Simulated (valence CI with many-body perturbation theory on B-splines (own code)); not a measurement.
Which ion has this spectrum?

A relativistic CI+MBPT calculation for an atom or ion with 50 electrons gives these levels (eV):

| J | Parity | E | g |
| --- | --- | --- | --- |
| 4 | even | 0.000 | 0.78 |
| 2 | even | 6.686 | 0.85 |
| 0 | even | 21.378 |  |
| 5 | even | 26.251 | 0.94 |
| 4 | even | 30.073 | 0.94 |
| 1 | even | 31.751 | 0.27 |
| 6 | even | 32.351 | 0.96 |
| 7 | even | 33.280 | 0.98 |
| 3 | even | 33.593 | 0.94 |
| 8 | even | 33.898 | 0.99 |
| 2 | even | 34.066 | 0.78 |
| 3 | even | 34.974 | 1.07 |
| 2 | even | 36.637 | 1.28 |
| 5 | even | 39.200 | 1.04 |

The energies are calculated, and their last digits are not significant.

(1) Which is it?
A. Db55+
B. No52+
C. Rf54+
D. Hs58+

## Answers

(1) A. Db55+, ground level (4f5/2^4) J=4.

Time and hardware: the calculation behind this took 2.3 min on one thread of Intel Xeon at 2.3 GHz. The host was shared with other jobs, which can slow a run.
